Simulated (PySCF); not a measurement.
**Finite-field polarisability of Ar⁺ (argon, charge +1)**

[Ne] 3s2 3p5, 2P determinant. Calculation: PySCF 2.14, in aug-cc-pCVTZ-DK with one added diffuse shell each of s, p, d, f type (9s8p6d4f, 91 functions); scalar relativity by spin-free X2C-1e. Frozen: [Ne]. Energy changes in a uniform field (μhartree):

| axis | F (au) | HF | MP2 | CCSD | CCSD(T) |
| --- | --- | --- | --- | --- | --- |
| x | 0.0055 | -100.979 | -101.536 | -101.154 | -101.341 |
| x | 0.011 | -403.964 | -406.198 | -404.670 | -405.421 |
| y | 0.0054 | -100.079 | -101.306 | -101.015 | -101.288 |
| y | 0.0108 | -400.401 | -405.318 | -404.154 | -405.247 |

By symmetry the remaining axis equals y.

**Question.** Derive α along x at CCSD(T) from the two fields.

**Answer.** With ΔE = −αF²/2 − γF⁴/24, α = −(16 ΔE(F) − ΔE(2F))/(6F²) = 6.700 bohr³.

**Question.** And the mean polarisability at each level?

**Answer.** The components xx, yy, zz at CCSD(T) are 6.700, 6.947, 6.947, the third axis being equal by symmetry to one of the two computed. Means: HF 6.801, MP2 6.869, CCSD 6.848, CCSD(T) 6.864 bohr³.
